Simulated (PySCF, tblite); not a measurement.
Problem. What does the GFN2-xTB structure of InChI=1S/C6H7P/c7-5-6-3-1-2-4-6/h3H,1-2,4H2 look like in three dimensions?

Solution. 
```
atom  x, y, z in Å
P1     3.803    1.136   -0.125
C2     2.285    0.783   -0.067
C3     0.943    0.429   -0.022
C4    -0.088    1.195    0.363
C5    -1.392    0.474    0.257
C6    -0.980   -0.993    0.048
C7     0.468   -0.940   -0.461
H8    -0.019    2.218    0.689
H9    -2.012    0.611    1.145
H10   -1.960    0.857   -0.598
H11   -1.638   -1.510   -0.649
H12   -1.015   -1.521    1.001
H13    1.088   -1.738   -0.053
H14    0.515   -1.002   -1.552
```

Orientation and origin are arbitrary. Atoms count from 1 in this order. The C–C distances run from 1.341 Å (C3=C4, drawn double) to 1.538 Å (C5–C6, drawn single), a spread of 0.197 Å. The 5-membered ring C3–C4–C5–C6–C7 has internal angles of 103.4° to 112.1° (sum 535°, against 540° for a flat polygon); it is puckered, 0.10 Å rms from its mean plane, widest ring torsion 20°.

Bonds between heavy atoms (Å): P1≡C2 1.560, C2–C3 1.388, C3=C4 1.341, C4–C5 1.494, C5–C6 1.538, C6–C7 1.536, C3–C7 1.513.

Computed geometry: GFN2-xTB, gas phase.

Point group: C1 (no symmetry element, even within 0.4 Å). Its GFN2-xTB frequencies are all real (lowest 92 cm⁻¹). The numbers are those of one conformer (C3–C4–C5–C6 13°, C4–C5–C6–C7 -20°, C5–C6–C7–C3 20°, C2–C3–C7–C6 168°).

One of the runs behind this, the PBE0/pcSseg-1 NMR shielding run (14 atoms in its input), took 13 s of wall time on one thread (processor not recorded).
